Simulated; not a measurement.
Results of a calculation; reference values are marked as such.
All-electron atom: the mercury ion Hg3+ in [Xe] 4f14 5d9.

Level of theory: Dirac Kohn-Sham, PW91, spin-unpolarised, spherical densities, point nucleus; open shells fill j = l - 1/2 first (a radial shooting solver on a logarithmic mesh with Libxc functionals).

Energy parts (eV):
total: -535020.06
kinetic: 617539.04
electron-nucleus: -1347460.63
Hartree: 205093.26
exchange-correlation: -10191.74

Orbitals (lengths in bohr, moments of r in powers of bohr; r(max) is where P^2 peaks):
orbital  occ.  eigenvalue (eV)      <r^2>       <r^4>   r(max)  small-component weight
1s1/2       2        -83089.35  0.0003806   3.990e-07  0.01022                9.27e-02
2s1/2       2        -14742.05   0.005736  0.00005782  0.05934                2.13e-02
2p1/2       2        -14143.67   0.004053  0.00003429  0.04361                2.14e-02
2p3/2       4        -12195.07   0.005239  0.00005384  0.05110                1.89e-02
3s1/2       2        -3524.112    0.03723    0.002098   0.1670                7.12e-03
3p1/2       2        -3255.077    0.03391    0.001826   0.1558                7.06e-03
3p3/2       4        -2823.457    0.04031    0.002546   0.1710                6.36e-03
3d3/2       4        -2378.899    0.03086    0.001682   0.1330                6.24e-03
3d5/2       6        -2286.441    0.03259    0.001859   0.1372                6.05e-03
4s1/2       2        -801.5751     0.1799     0.04677   0.3761                2.43e-03
4p1/2       2        -686.3096     0.1832     0.04976   0.3742                2.33e-03
4p3/2       4        -582.0595     0.2154     0.06864   0.4053                2.06e-03
4d3/2       4        -393.9178     0.2263     0.08116   0.3976                1.86e-03
4d5/2       6        -374.4874     0.2377     0.08943   0.4071                1.79e-03
5s1/2       2        -152.1163     0.9095       1.196   0.8280                6.25e-04
4f5/2       6        -132.3776     0.2769      0.1546   0.3642                1.42e-03
4f7/2       8        -128.1816     0.2848      0.1637   0.3688                1.39e-03
5p1/2       2        -114.0068      1.058       1.668   0.8725                5.40e-04
5p3/2       4         -95.5423      1.272       2.424   0.9510                4.57e-04
5d3/2       4         -43.7247      2.145       7.726    1.128                2.78e-04
5d5/2       5         -41.6545      2.290       8.820    1.162                2.61e-04

The highest occupied level is 5d5/2 at -41.655 eV. For comparison, the ionisation energy in NIST's Atomic Spectra Database is 48.6 eV (measured). In exact Kohn-Sham theory the highest level is minus the ionisation energy, but local and semilocal functionals leave it too shallow, through self-interaction and a potential that decays too fast; potentials with the right tail come closer. Summed over all electrons, <r^2> = 37.57 bohr^2, which gives a Langevin (diamagnetic) susceptibility term of -29.8 x 10^-6 cm^3/mol. The density falls to 0.001 e/bohr^3 at r = 3.25 bohr.

Beside tabulated values, note that spin-unpolarised runs miss the spin-polarisation part of the exchange energy of open shells.

Timing: the calculation behind this took 0.21 s on one thread (processor not recorded).
